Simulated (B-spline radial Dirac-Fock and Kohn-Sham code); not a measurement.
These are calculated numbers from an atomic code on a B-spline grid; the model is relaxed Dirac-Fock hole states (ΔSCF) with Breit and QED corrections and a finite nucleus. The model has no electron correlation.

**Question.** An atom or ion in its tabulated ground configuration has these computed binding energies (the last is its least bound level). Which is it?

| level | binding energy (eV) |
| --- | --- |
| 1s | 114126.4 |
| 2s | 26811.5 |
| 2p1/2 | 26127.9 |
| 2p3/2 | 22824.9 |
| 3s | 10874.6 |
| 3p | 10068.1 |

**Answer.** Ac⁷⁶⁺: Z = 89 with 13 electrons, [Ne] 3s2 3p1. The hydrogen-like estimate √(E/Ry) = 91.6 for the K level lies 2.6 above Z (screening lowers it, relativity raises it); the outermost level, at 10068.1 eV, fixes the charge.

**Question.** An atom or ion in its tabulated ground configuration has these computed binding energies (the last is its least bound level). Which is it?

| level | binding energy (eV) |
| --- | --- |
| 1s | 36702.0 |
| 2s | 7514.1 |
| 2p1/2 | 7182.6 |
| 3s | 2845.4 |
| 3p | 2666.0 |

**Answer.** Xe³⁷⁺: Z = 54 with 17 electrons, [Ne] 3s2 3p5. The hydrogen-like estimate √(E/Ry) = 51.9 for the K level lies 2.1 below Z (screening lowers it, relativity raises it); the outermost level, at 2666.0 eV, fixes the charge.

**Question.** An atom or ion in its tabulated ground configuration has these computed binding energies (the last is its least bound level). Which is it?

```
level  binding energy (eV)
   1s               9541.5
   2s               1644.0
2p1/2               1498.2
2p3/2               1477.8
   3s                556.4
   3p                513.4
```

**Answer.** Cu¹⁵⁺: Z = 29 with 14 electrons, [Ne] 3s2 3p2. The hydrogen-like estimate √(E/Ry) = 26.5 for the K level lies 2.5 below Z; the outermost level, at 513.4 eV, fixes the charge.

**Question.** An atom or ion in its tabulated ground configuration has these computed binding energies (the last is its least bound level). Which is it?

| level | binding energy (eV) |
| --- | --- |
| 2s | 6877.2 |
| 2p1/2 | 6477.4 |
| 3p1/2 | 1377.3 |
| 3d3/2 | 988.6 |
| 4s | 349.8 |
| 5s | 74.94 |
| 4f | 36.03 |

**Answer.** Pr³⁺: Z = 59 with 56 electrons, [Xe] 4f2.
